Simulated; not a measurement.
Coupled-cluster diagnostics for B(NHMe2)H3 (C₂H₁₀BN).

Geometry of the singlet (PBE0-D4/def2-SVP):

```xyz
14

B     0.957    1.162    0.181
N     0.218   -0.290    0.116
C    -0.135   -0.662   -1.258
C    -0.937   -0.355    1.018
H     0.919   -0.952    0.452
H     0.772   -0.645   -1.875
H    -0.832    0.089   -1.652
H    -0.603   -1.659   -1.298
H    -1.408   -1.351    0.997
H    -0.608   -0.113    2.035
H    -1.665    0.404    0.702
H     1.931    1.072   -0.558
H     1.264    1.326    1.356
H     0.126    1.974   -0.216
```

Correlated methods freeze 4 core orbitals.

Problem. Estimate the CCSD(T) correlation energy, the shares of MP2 and (T), T1 and the reference's ⟨S²⟩ for: charge 0, singlet, own geometry in def2-TZVPP; and the rough time on 4 threads of Arm Neoverse V1 on a shared host.

Solution. 
```
                          state       basis  correlation (eV)  MP2 share (%)  (T) share (%)     T1  ⟨S²⟩ (pure)  wall time
charge 0, singlet, own geometry  def2-TZVPP           -21.629           89.9            3.5  0.009  0.00 (0.00)      7 min
```
Customary marks for T1 are 0.02 (closed shells), 0.045 (open shells) and about 0.05 (3d metals). T1 stays under 0.02 throughout.
